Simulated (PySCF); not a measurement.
# How methods differ on the ionisation energy of Lr¹⁰¹⁺

Lr¹⁰¹⁺ 1s2 (1S) → Lr¹⁰²⁺ 1s1 (2S), as a difference of total energies. Calculation: PySCF 2.14, in an uncontracted even-tempered set (16 s from 420 bohr⁻², ratio 2.2; 7 p from 630 bohr⁻², ratio 2.4; 4 d from 1900 bohr⁻², ratio 2.4; 3 f from 2800 bohr⁻², ratio 2.4; 3 g from 4300 bohr⁻², ratio 2.4); the spin-free X2C one-electron Hamiltonian (Gaussian nucleus). Correlated levels: nothing frozen; virtual orbitals above 40 to 60 times the deepest correlated orbital energy dropped. The calculations carry no spin-orbit coupling.

| method | ionisation energy (eV) | difference from reference (eV) |
| --- | --- | --- |
| UHF | 170715.9 | +599.9 |
| MP2 (all electrons) | 170719.3 | +603.3 |
| SCS-MP2 (all electrons) | 170720.0 | +604.0 |
| CCSD (all electrons) | 170719.3 | +603.3 |

Reference: 170116 ± 8 eV (theoretical estimate listed by NIST; NIST Atomic Spectra Database, ionization energies).

For this ion Breit and QED terms and the two-electron picture change, all absent here, outweigh the differences among the correlated methods.

With two correlated electrons CCSD is exact in that space.
